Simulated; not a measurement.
Results of a calculation; reference values are marked as such.
Ga3+, configuration [Ar] 3d10. Level of theory: non-relativistic Kohn-Sham, exchange-only B88, spin-polarised, spherical densities, point nucleus (a radial shooting solver on a logarithmic mesh with Libxc functionals).

Normalised radial functions P(r) = r R(r), r in bohr:

r              3s       3p
0.005348   0.1828   0.0086
0.007665   0.2429   0.0171
0.0109     0.3098   0.0328
0.01562    0.3765   0.0626
0.02239    0.4188   0.1159
0.03209    0.3980   0.2048
0.04563    0.2680   0.3357
0.06541   -0.0123   0.5058
0.09375   -0.4009   0.6583
0.1333    -0.7037   0.6705
0.1911    -0.6252   0.3837
0.2739     0.0251  -0.2507
0.3925     0.9273  -0.9719
0.5582     1.3721  -1.3048
0.8        1.0799  -1.0645
1.147      0.4915  -0.5509
1.63       0.1254  -0.1758
2.337      0.0140  -0.0280

3s: eigenvalue -175.20 eV, 2 radial nodes at r = 0.0646, 0.271 bohr, <r> = 0.663 bohr, 90 % of the charge inside 0.993 bohr. 3p: eigenvalue -129.71 eV, 1 radial node at r = 0.242 bohr, <r> = 0.684 bohr, 90 % of the charge inside 1.05 bohr.

The run behind this took 0.18 s (wall time) on one thread (processor not recorded).
